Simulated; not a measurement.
`CCO[SiH3]` and `[SiH3]O[CH2][AlH][Cl]` differ in one atom or group.

PBE0-D4/def2-TZVP geometries, multiplicity 1. Each molecule was computed in one conformer, which needn't be the lowest.

```csv
property,`CCO[SiH3]`
size of the dipole moment (B3LYP/def2-TZVPP) / D,1.12
LUMO energy (B3LYP/def2-TZVPP) / eV,0.13
HOMO energy (PBE/def2-TZVPP) / eV,-6.59
HOMO–LUMO gap (B3LYP/def2-TZVPP) / eV,8.02
size of the dipole moment (PBE/def2-TZVPP) / D,1.07
HOMO energy (B3LYP/def2-TZVPP) / eV,-7.88
```

(1) What does the change do to each property? (Estimate.)

## Answers

(1) The program gave:
```json
{"property": "size of the dipole moment (B3LYP/def2-TZVPP) / D", "`[SiH3]O[CH2][AlH][Cl]`": "1.97", "shift": "0.85"}
{"property": "LUMO energy (B3LYP/def2-TZVPP) / eV", "`[SiH3]O[CH2][AlH][Cl]`": "-1.38", "shift": "-1.51"}
{"property": "HOMO energy (PBE/def2-TZVPP) / eV", "`[SiH3]O[CH2][AlH][Cl]`": "-6.27", "shift": "0.32"}
{"property": "HOMO–LUMO gap (B3LYP/def2-TZVPP) / eV", "`[SiH3]O[CH2][AlH][Cl]`": "6.00", "shift": "-2.02"}
{"property": "size of the dipole moment (PBE/def2-TZVPP) / D", "`[SiH3]O[CH2][AlH][Cl]`": "2.01", "shift": "0.94"}
{"property": "HOMO energy (B3LYP/def2-TZVPP) / eV", "`[SiH3]O[CH2][AlH][Cl]`": "-7.38", "shift": "0.50"}
```

With PBE0 the HOMO rises by 0.51 eV and the LUMO falls by 1.58 eV, so the gap narrows by about 2.09 eV. PBE moves the HOMO by 0.32 eV and ωB97M-V by 0.64 eV. Dipoles are sizes alone; their direction can turn.

B3LYP here is the variant with VWN-RPA as its local correlation; programs differ in this.

Positive LUMOs are unbound, so they and the gaps depend on the basis.

Wall-clock times of runs on species here (11 to 12 atoms): PBE0-D4/def2-TZVPP single point (2 runs), 2.4 to 3.3 s each; B97M-V/def2-TZVPP single point, 8.5 s; wB97M-V/def2-TZVPP single point (2 runs), 10 to 12 s each; PBE0-D4/def2-TZVP relaxation (2 runs), 17 to 42 s each; PBE0-D4/def2-TZVP vibrational analysis, 2 min. They ran on 4 threads of Arm Neoverse V1 or Arm Neoverse V2. The hosts were shared, so the times are rough. The program was a development build.
